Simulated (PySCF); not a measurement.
Two species compared at the same levels of theory.

First species: C6H8N2OSi.
SMILES: `C#Cc1c(O[SiH3])cnn1C`

Second species: C₆H₈N₂OSi.
SMILES: `C#C[Si@H](OC)n1ccnc1`

Levels: PBE0/def2-SVPD for dipole moment, HOMO energy, LUMO energy, HOMO–LUMO gap, static isotropic polarisability and electronic spatial extent ⟨r²⟩ about the centre of nuclear charge; TDDFT PBE0/def2-SVPD for lowest singlet excitation; TDA PBE0/def2-SVPD for lowest triplet excitation (Tamm–Dancoff); ΔSCF PBE0/def2-SVPD for vertical ionisation energy; PBE0-D3(BJ)/def2-SVP for rotational constant A and rotational constant C. Geometries: PBE0-D3(BJ)/def2-SVP. Each species is one conformer at its optimised geometry, gas phase, non-relativistic unless stated. Electronic properties by PySCF.

Dipoles, sizes and rotational constants follow the conformer. The torsions of the flexible species, by atom-mapped SMILES:
- `[CH:1]#[C:2][c:3]1[c:4]([O:5][SiH3:6])[cH:7][n:8][n:9]1[CH3:10]`: C3–C4–O5–Si6 -177°
- `[CH:1]#[C:2][Si@H:3]([O:4][CH3:5])[n:6]1[cH:7][cH:8][n:9][cH:10]1`: C2–Si3–O4–C5 35°, C2–Si3–N6–C7 50°

Values for the first species:

```
Dipole moment                                                     : 0.82 D
HOMO energy                                                       : -6.41 eV
LUMO energy                                                       : -0.68 eV
HOMO–LUMO gap                                                     : 5.73 eV
Lowest singlet excitation                                         : 5.09 eV
Lowest triplet excitation (Tamm–Dancoff)                          : 3.50 eV
Static isotropic polarisability                                   : 118.1 au
Vertical ionisation energy                                        : 8.09 eV
Electronic spatial extent ⟨r²⟩ about the centre of nuclear charge : 1938 bohr²
Rotational constant A                                             : 1.939 GHz
Rotational constant C                                             : 0.567 GHz
```

**Question.** Estimate the same properties for the second species, and the change in each.

**Answer.** 
```csv
property,first,second,second less first
dipole moment,0.82 D,5.05 D,+4.23 D
HOMO energy,-6.41 eV,-6.71 eV,-0.30 eV
LUMO energy,-0.68 eV,-0.79 eV,-0.11 eV
HOMO–LUMO gap,5.73 eV,5.92 eV,+0.19 eV
lowest singlet excitation,5.09 eV,5.07 eV,-0.02 eV
lowest triplet excitation (Tamm–Dancoff),3.50 eV,4.17 eV,+0.67 eV
static isotropic polarisability,118.1 au,107.4 au,-10.7 au
vertical ionisation energy,8.09 eV,8.68 eV,+0.59 eV
electronic spatial extent ⟨r²⟩ about the centre of nuclear charge,1938 bohr²,1847 bohr²,-91 bohr²
rotational constant A,1.939 GHz,1.986 GHz,+0.047 GHz
rotational constant C,0.567 GHz,0.641 GHz,+0.074 GHz
```

On the first: S1 lies 0.64 eV below the HOMO–LUMO gap; its leading configuration is HOMO→LUMO, weight 0.91. In wavenumbers S1 is 41100 cm⁻¹ (1 eV = 8065.54 cm⁻¹).

On the second: The vertical singlet–triplet gap S1 − T1 is 0.90 eV (TDDFT singlet less Tamm–Dancoff triplet). The polarisability is 15.91 Å³ as a volume (1 au = 0.148185 Å³), or 1.34 au for each of the 80 electrons.

Wall-clock times with 18 atoms in the input: PBE0-D3(BJ)/def2-SVP geometry optimisation (2 runs), 3.5 to 8.4 min each; TDDFT PBE0/def2-SVPD (2 runs), 6.8 to 9.2 min each. They ran on one thread of Intel Xeon at 2.7 GHz. This isn't a like-for-like benchmark. The hosts were shared with other jobs, which can slow a run.
